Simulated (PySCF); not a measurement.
C3H6BNO2, SMILES C1OC=NCB1O. Atoms are numbered in the order given.

```xyz
13

O      0.0919    -2.3916     0.0000
B      0.0524    -1.0332     0.0000
C      1.3820    -0.2000     0.0000
N      1.2044     1.2519     0.0000
C      0.0497     1.7602     0.0000
O     -1.1801     1.1899     0.0000
C     -1.3165    -0.2326     0.0000
H     -0.7726    -2.8188     0.0000
H      2.0060    -0.4817     0.8691
H      2.0060    -0.4817    -0.8691
H     -0.0713     2.8530     0.0000
H     -1.9234    -0.5101    -0.8831
H     -1.9234    -0.5101     0.8831
```
Charge 0, spin multiplicity 1.

Geometry: ωB97X-D3(BJ)/def2-SVP. This is a generated structure with no PubChem entry under its InChIKey; it may be hypothetical. Other conformers were not sampled.

Two levels are set side by side: PBE/pcSseg-1 (PySCF) and KT2/pcSseg-1 (PySCF). GIAO shifts against BF3 (¹¹B), H2O (¹⁷O), NH3 (¹⁵N), TMS (¹H), TMS (¹³C) at the same level; non-relativistic, no solvent, atoms listed together averaged. Differences are taken from unrounded values.

| quantity | KT2 | PBE | PBE minus KT2 |
|---|---|---|---|
| δ(¹⁷O) of O1 (ppm) | 170.3 | 180.8 | 10.5 |
| δ(¹¹B) of B2 (ppm) | 40.0 | 42.4 | 2.4 |
| δ(¹³C) of C3 (ppm) | 39.2 | 40.9 | 1.7 |
| δ(¹⁵N) of N4 (ppm) | 233.6 | 249.4 | 15.8 |
| δ(¹³C) of C5 (ppm) | 143.6 | 149.9 | 6.3 |
| δ(¹⁷O) of O6 (ppm) | 150.0 | 159.0 | 9.0 |
| δ(¹³C) of C7 (ppm) | 61.1 | 62.8 | 1.6 |
| δ(¹H) of H8 (ppm) | 5.00 | 5.18 | 0.18 |
| δ(¹H) of H9, H10 (ppm) | 3.49 | 3.54 | 0.05 |
| δ(¹H) of H11 (ppm) | 6.77 | 6.87 | 0.10 |
| δ(¹H) of H12, H13 (ppm) | 3.99 | 4.04 | 0.05 |

Rough cost on one machine, each run with all the roots and properties that it gave: KT2 against PBE within a factor of 2.
